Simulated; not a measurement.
A set of 12 reactions (group exchange), with CCSD(T)/CBS values in kJ/mol:

```json
{"reaction": "`CC#[C][GeH3]` + `F[SiH2]Cl` → `F[SiH](Cl)C#[C][GeH3]` + CH₄", "ΔE": "-67.4"}
{"reaction": "`ClBCCl` + `C[SiH3]` → `C[SiH2]BCCl` + HCl", "ΔE": "105.7"}
{"reaction": "`N#COBO` + SiH₄ → `OB[SiH3]` + `N#CO`", "ΔE": "152.5"}
{"reaction": "`FC[SiH2][ZnH]` + `COCF` → `FC[O][ZnH]` + `C[SiH2]CF`", "ΔE": "-133.3"}
{"reaction": "`NB(O)CF` + GeH₄ → `N[B]([GeH3])CF` + H₂O", "ΔE": "116.7"}
{"reaction": "`B[N](C)[ZnH]` + `B[CH2][AlH2]` → `B[CH](B)[AlH2]` + `C[NH][ZnH]`", "ΔE": "102.9"}
{"reaction": "`O=CCBCl` + `[InH3]` → `O=[CH][InH2]` + `CBCl`", "ΔE": "12.1"}
{"reaction": "`[GeH3][GeH2][GeH2][GeH2][GeH2][GeH3]` + `[GeH3][GeH3]` → `[GeH3][GeH2][GeH2][GeH3]` + `[GeH3][GeH2][GeH2][GeH3]`", "ΔE": "6.5"}
{"reaction": "`FC[SiH2][ZnH]` + `NS` → `FC[SiH2]S` + `[NH2][ZnH]`", "ΔE": "-166.7"}
{"reaction": "`C=C[Si](N)(O)F` + CH₄ → `C=C[Si](C)(O)F` + NH₃", "ΔE": "67.1"}
{"reaction": "`B[N](C)[ZnH]` + `C1=C[SiH2]1` → `[ZnH][C]1=C[SiH2]1` + `BNC`", "ΔE": "2.1"}
{"reaction": "`C[Si](F)(F)F` + `CCCCC(C)(C)C` → `CC(C)(C)C[Si](C)(F)F` + `CCCF`", "ΔE": "200.0"}
```

Gas-phase electronic energies from the program, PBE0-D4/def2-TZVP geometries. CCSD(T)/CBS adds triple-zeta CCSD(T) − MP2 to the extrapolated MP2 energy (def2 sets, frozen cores). This one scheme is used for every species. Functionals use def2-TZVPP. B3LYP here is the variant with VWN-RPA as its local correlation; programs differ in this. def2 core potentials past Kr. For Ge, In outer-core shells are correlated without core-valence functions, which leaves a few kJ/mol of doubt a bond. Scalar relativity is left out up to krypton. Each species was taken in one conformer, which may not be the lowest. Close contacts that the SMILES don't draw, and that count in the energies: Cl···B 2.17 Å in `C[SiH2]BCCl`; H···Al 2.01 Å in `B[CH](B)[AlH2]`.

Question: Give the mean, mean absolute and largest difference (level minus CCSD(T)/CBS, kJ/mol) for: PBE-D4, r2SCAN-D4, B3LYP-D4, ωB97M-V, B2PLYP, r2SCAN, PBE0, B3LYP, HF/def2-TZVPP, SCS-MP2/def2-TZVPP, CCSD(T)/def2-TZVPP, MP2/def2-QZVPP, SCS-MP2/def2-QZVPP, CCSD/CBS(def2). (Best estimate.)

Answer: the program gave:
| level | mean | mean absolute | largest |
| --- | --- | --- | --- |
| PBE-D4 | -2.3 | 10.1 | -25.4 |
| r2SCAN-D4 | 0.0 | 3.8 | -11.8 |
| B3LYP-D4 | 2.8 | 6.6 | -18.2 |
| ωB97M-V | 2.2 | 4.9 | -12.5 |
| B2PLYP | 3.1 | 5.6 | 13.7 |
| r2SCAN | 0.1 | 4.3 | -11.4 |
| PBE0 | 1.0 | 8.6 | 18.2 |
| B3LYP | 4.0 | 9.5 | 15.9 |
| HF/def2-TZVPP | 12.5 | 15.2 | 34.0 |
| SCS-MP2/def2-TZVPP | 3.0 | 4.9 | 9.9 |
| CCSD(T)/def2-TZVPP | 1.8 | 2.2 | 6.5 |
| MP2/def2-QZVPP | 0.0 | 4.9 | -16.3 |
| SCS-MP2/def2-QZVPP | 2.1 | 4.9 | 9.2 |
| CCSD/CBS(def2) | 1.5 | 1.8 | 3.9 |

The largest T1 diagnostic in the set is 0.017, for `O=[CH][InH2]` (customary mark 0.02).

CCSD(T)/CBS is a level of theory with its own doubt, and the functionals carry their triple-zeta basis error, so these figures describe this set and don't rank the functionals.

Wall times of runs on species here (2 to 26 atoms): PBE-D4/def2-TZVPP single point (44 runs), 0.25 to 24 s each on 2 to 11 threads, plus one NVIDIA H100 GPU for 5 of the runs; B3LYP-D4/def2-TZVPP single point (44 runs), 0.25 to 16 s each on 2 to 11 threads, plus one NVIDIA H100 GPU for 5 of the runs; B97M-V/def2-TZVPP single point (36 runs), 0.55 to 21 s each on 2 to 11 threads, plus one NVIDIA H100 GPU for 4 of the runs; CCSD(T)/def2-QZVPP single point (11 runs), 0.95 to 33 s each on 2 threads, plus one NVIDIA H100 GPU for 4 of the runs; PBE0-D4/def2-TZVP relaxation (44 runs), 0.65 s to 1.7 min each on 2 to 11 threads, plus one NVIDIA H100 GPU for 6 of the runs; PBE0-D4/def2-TZVP vibrational analysis (33 runs), 0.8 s to 3.8 min each on 2 to 4 threads, plus one NVIDIA H100 GPU for 2 of the runs. They ran on various AMD EPYC, Arm Neoverse and Intel Xeon processors (where recorded). Some hosts and some GPUs were shared, so the times are rough. The program was a development build.
